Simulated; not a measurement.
Results at the PBE0-D4/def2-TZVP geometry: HOMO energy (PBE/def2-TZVPP) -5.75 eV; HOMO–LUMO gap (PBE/def2-TZVPP) 5.22 eV; LUMO energy (PBE0/def2-TZVPP) 0.45 eV.

Each molecule was computed in one conformer, which needn't be the lowest.

Problem. Which molecule gave them?
A. `BC1[SiH2][SiH2]1`
B. `CSC1(F)CO1`
C. `CC[SiH2][SnH3]`
D. `[Cl][AlH][O]P[SeH]`

Solution. B. The others give `BC1[SiH2][SiH2]1`: -6.04, 4.31, -0.79; `[Cl][AlH][O]P[SeH]`: -6.43, 3.82, -1.77; `CC[SiH2][SnH3]`: -6.59, 5.83, 0.01.

Wall times of runs on species here: PBE0-D4/def2-TZVP vibrational analysis (3 runs), 2 to 3.5 min each. They ran on 2 to 4 threads of Arm Neoverse V2 (where recorded). Some shared hosts; development build.
